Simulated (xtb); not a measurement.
C₄H₁₆Ga₂N₂, singlet, geometry from GFN2-xTB (such geometries of metal compounds can be far from the true shape); GFN2-xTB (xtb).

Input for xtb:
```
$ xtb mol.xyz --gfn 2 --grad --json

# file mol.xyz
24

Ga     1.48602766    -0.02870464     0.00277676
Ga    -1.48602811     0.02870452    -0.00252355
N      0.02735221     1.41668289     0.00722239
H      0.04076898     2.03652069    -0.80235586
H      0.03768029     2.02679436     0.82422060
C      2.29678491    -0.04527347     1.85729481
H      2.90717867    -0.93629458     2.02914745
H      1.50838124    -0.03041697     2.61620418
H      2.94112821     0.82134301     2.03000868
C      2.28608292    -0.04324711    -1.85631290
H      2.89525504    -0.93410565    -2.03310112
H      2.92920581     0.82359563    -2.03223986
H      1.49282297    -0.02755555    -2.61019969
N     -0.02737561    -1.41668884     0.00583406
H     -0.03788947    -2.03578903    -0.80435127
H     -0.04063103    -2.02754412     0.82223400
C     -2.30342741     0.04358567     1.84909087
H     -2.94838423    -0.82318670     2.01870474
H     -2.91443469     0.93445089     2.01956597
H     -1.51774898     0.02803671     2.61080744
C     -2.27941464     0.04494146    -1.86445493
H     -2.92190140    -0.82173964    -2.04347534
H     -1.48345757     0.02993521    -2.61550753
H     -2.88795063     0.93596164    -2.04261408
```

Task: Write the output that xtb gives for this input, abridged.

Result: 
```
   ID    Z sym.   atoms
    1   31 Ga     1, 2
    2    7 N      3, 14
    3    1 H      4, 5, 7-9, 11-13, 15, 16, 18-20, 22-24
    4    6 C      6, 10, 17, 21

           -------------------------------------------------
          |                Calculation Setup                |
           -------------------------------------------------

molecular fragmentation (1/2 indicates fragments):
111111111111111111112222
# atoms in fragment 1/2:    20     4
 fragment masses (1/2) :      216.59       15.03
CMA distance (Bohr)    :   6.095
constraining FC (au)   :  0.0500

           -------------------------------------------------
          |                 G F N 2 - x T B                 |
           -------------------------------------------------

          ...................................................
          :                      SETUP                      :
          :.................................................:
          :  # basis functions                  60          :
          :  # atomic orbitals                  58          :
          :  # shells                           34          :
          :  # electrons                        48          :
          :  max. iterations                   250          :
          :  Hamiltonian                  GFN2-xTB          :
          :  restarted?                      false          :
          :  GBSA solvation                  false          :
          :  PC potential                    false          :
          :  electronic temp.          300.0000000     K    :
          :  accuracy                    1.0000000          :
          :  -> integral cutoff          0.2500000E+02      :
          :  -> integral neglect         0.1000000E-07      :
          :  -> SCF convergence          0.1000000E-05 Eh   :
          :  -> wf. convergence          0.1000000E-03 e    :
          :  Broyden damping             0.4000000          :
          :  net charge                          0          :
          :  unpaired electrons                  0          :
          ...................................................

 iter      E             dE          RMSdq      gap      omega  full diag
   1    -25.2137716 -0.252138E+02  0.104E+01    5.73       0.0  T
   2    -25.2547410 -0.409694E-01  0.760E+00    5.85       1.0  T
   3    -25.2554947 -0.753684E-03  0.171E+00    5.82       1.0  T
   4    -25.2575808 -0.208609E-02  0.810E-01    5.76       1.0  T
[...]
         :: total energy             -24.966577131549 Eh    ::
[...]
     3   7 N    3.378 --     4 H    0.924     5 H    0.924     2 Ga   0.626
                             1 Ga   0.626
     4   1 H    0.971 --     3 N    0.924
     5   1 H    0.971 --     3 N    0.924
     6   6 C    3.962 --     9 H    0.936     7 H    0.936     8 H    0.928
                             1 Ga   0.921    10 C    0.124
     7   1 H    0.998 --     6 C    0.936
     8   1 H    0.996 --     6 C    0.928
     9   1 H    0.998 --     6 C    0.936
    10   6 C    3.962 --    12 H    0.936    11 H    0.936    13 H    0.928
                             1 Ga   0.921     6 C    0.124
    11   1 H    0.998 --    10 C    0.936
    12   1 H    0.998 --    10 C    0.936
    13   1 H    0.996 --    10 C    0.928
    14   7 N    3.378 --    15 H    0.924    16 H    0.924     1 Ga   0.626
                             2 Ga   0.626
    15   1 H    0.971 --    14 N    0.924
    16   1 H    0.971 --    14 N    0.924
    17   6 C    3.962 --    19 H    0.936    18 H    0.936    20 H    0.928
                             2 Ga   0.921    21 C    0.124
    18   1 H    0.998 --    17 C    0.936
    19   1 H    0.998 --    17 C    0.936
    20   1 H    0.996 --    17 C    0.928
    21   6 C    3.962 --    22 H    0.936    24 H    0.936    23 H    0.928
                             2 Ga   0.921    17 C    0.124
    22   1 H    0.998 --    21 C    0.936
    23   1 H    0.996 --    21 C    0.928
    24   1 H    0.998 --    21 C    0.936
 ---------------------------------------------------------------------------

Topologies differ in total number of bonds
Writing topology from bond orders to xtbtopo.mol

molecular dipole:
                 x           y           z       tot (Debye)
 q only:       -0.000      -0.000       0.002
   full:       -0.000      -0.000       0.005       0.014
molecular quadrupole (traceless):
                xx          xy          yy          xz          yz          zz
 q only:       -4.603       0.142       2.729      -0.012       0.001       1.874
  q+dip:      -11.481       0.322       5.199      -0.032       0.000       6.282
   full:       -7.120       0.278       7.275      -0.012       0.004      -0.155

           -------------------------------------------------
          | TOTAL ENERGY              -24.966577131549 Eh   |
          | GRADIENT NORM               0.000105973214 Eh/α |
          | HOMO-LUMO GAP               5.814346476142 eV   |
           -------------------------------------------------

normal termination of xtb
```
